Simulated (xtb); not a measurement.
F$_{3}$MoO (SMILES [O]=[Mo+]([F])([F])[F]), charge +1, singlet, geometry from GFN2-xTB (such geometries of metal compounds can be far from the true shape) (the multiplicity is a formal guess), atoms displaced at random by about 0.02 Å a coordinate.

Input for xtb:
```
$ xtb mol.xyz --gfn 1 --chrg 1 --opt --json

# file mol.xyz
5

Mo     0.00460803     0.02271343    -0.03505209
O      1.03461198     0.55917289    -1.21179122
F      0.96462215    -0.86683700     1.16876799
F     -1.14627985    -1.01665957    -0.73555794
F     -0.71685996     1.36221458     0.67992739
```

Q: What does this run give for the total energy at the end of the optimisation, HOMO-LUMO gap?

A: 
total energy at the end of the optimisation: -21.8607 Eh
HOMO-LUMO gap: 6.23 eV
